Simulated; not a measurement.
The aim was a calculation of CdCl$_{2}$, singlet, geometry from GFN2-xTB (such geometries of metal compounds can be far from the true shape) (core potentials on Cd) with HF/def2-SVP.

Input for the program:
Input:
```yaml
crystal:
  periodic: [false, false, false]
  atoms:
    - {symbol: Cd, position_ang: [-0.39671305, 0.18389913, -0.31449633]}
    - {symbol: Cl, position_ang: [1.79622522, 0.09929264, -0.90545355]}
    - {symbol: Cl, position_ang: [-0.67609427, -0.61853724, 1.79344318]}
basis:
  gaussian:
    orbitals: def2-SVP
hamiltonian:
  xc: hf
magnetization: {spin_polarized: true, initial_magnetization: 2}
```

Output, abridged:

```
Functional definition: HF
644 factors; integrals over basis functions are off by at most 3.8e-4 eV
mean field evaluation 1: about -29535.9776 eV, gradient 9.7e0 eV
mean field evaluation 2: about -29536.2649 eV, gradient 9.9e0 eV
mean field evaluation 4: about -29537.2765 eV, gradient 1.8e0 eV
mean field evaluation 8: about -29537.3458 eV, gradient 2.1e-1 eV
mean field evaluation 16: about -29537.3471 eV, gradient 2.6e-2 eV
mean field evaluation 32: about -29537.4094 eV, gradient 6.2e-1 eV
mean field evaluation 64: about -29537.4370 eV, gradient 4.2e0 eV
mean field evaluation 96: about -29537.6166 eV, gradient 3.0e-1 eV
mean field evaluation 128: about -29537.6075 eV, gradient 4.7e-1 eV
mean field evaluation 160: about -29537.0383 eV, gradient 5.7e-1 eV
mean field evaluation 192: about -29536.5545 eV, gradient 9.9e-2 eV
mean field evaluation 224: about -29537.2712 eV, gradient 1.6e0 eV
mean field -29537.62009502 eV, -1085.4875171741 hartree, gradient 6.7e-6 eV, S^2 2.010159; 7 other end points of the search recorded, 0 dependent functions left out
reference -29537.62009502 eV, -1085.4875171741 hartree; 28, 26 occupied and 39, 41 virtual orbitals, 644 factors
Total energy: -29537.62009502 eV, -1085.4875171741 hartree
```

**Question.** What went wrong, and how is it mended?

**Answer.** 2 unpaired electrons were typed, another state of the same parity. The run ends without an error, but with the wrong result: -1085.48752 Eh against -1085.60762 Eh for the correct input (75.4 kcal/mol). Signs: <S^2> 2.01 in place of 0.00. Mend: 0.
```diff
   xc: hf
-magnetization: {spin_polarized: true, initial_magnetization: 2}
```
